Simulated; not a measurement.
The dysprosium ion Dy2+, 64 electrons, occupied as [Kr] 4d10 4f10 5s2 5p4 5f2 (not the ground configuration).

Calculated with a radial shooting solver on a logarithmic mesh with Libxc functionals: Dirac Kohn-Sham, BP86, spin-unpolarised, spherical densities, point nucleus; open shells are shared between the two j in proportion to 2j + 1.

Energy parts (hartree):
part                       energy
total                 -12166.2234
kinetic                13347.9693
electron-nucleus      -29931.3276
Hartree                 4682.2508
exchange-correlation    -265.1159

Orbitals (lengths in bohr, moments of r in powers of bohr):
1s1/2: occ. 2; eigenvalue (hartree) -1971.323; <r^4> 9.910e-07
2s1/2: occ. 2; eigenvalue (hartree) -329.0299; <r^4> 0.0001552
2p1/2: occ. 2; eigenvalue (hartree) -312.9735; <r^4> 0.00009550
2p3/2: occ. 4; eigenvalue (hartree) -283.5495; <r^4> 0.0001278
3s1/2: occ. 2; eigenvalue (hartree) -74.09175; <r^4> 0.005954
3p1/2: occ. 2; eigenvalue (hartree) -67.08986; <r^4> 0.005378
3p3/2: occ. 4; eigenvalue (hartree) -60.97891; <r^4> 0.006685
3d3/2: occ. 4; eigenvalue (hartree) -48.95051; <r^4> 0.004766
3d5/2: occ. 6; eigenvalue (hartree) -47.61606; <r^4> 0.005098
4s1/2: occ. 2; eigenvalue (hartree) -15.54951; <r^4> 0.1469
4p1/2: occ. 2; eigenvalue (hartree) -12.78910; <r^4> 0.1664
4p3/2: occ. 4; eigenvalue (hartree) -11.42665; <r^4> 0.2072
4d3/2: occ. 4; eigenvalue (hartree) -6.88401; <r^4> 0.2940
4d5/2: occ. 6; eigenvalue (hartree) -6.63771; <r^4> 0.3158
4f5/2: occ. 4.28571; eigenvalue (hartree) -1.24509; <r^4> 1.928
4f7/2: occ. 5.71429; eigenvalue (hartree) -1.21166; <r^4> 2.061
5s1/2: occ. 2; eigenvalue (hartree) -2.89296; <r^4> 4.809
5p1/2: occ. 1.33333; eigenvalue (hartree) -2.11993; <r^4> 7.479
5p3/2: occ. 2.66667; eigenvalue (hartree) -1.92649; <r^4> 9.426
5f5/2: occ. 0.857143; eigenvalue (hartree) -0.27502; <r^4> 1021
5f7/2: occ. 1.14286; eigenvalue (hartree) -0.27427; <r^4> 1033

The highest occupied level is 5f7/2 at -7.463 eV. The density falls to 0.001 e/bohr^3 at r = 5.50 bohr.

Time and hardware: the calculation behind this took 0.22 s of wall time on one thread (processor not recorded).
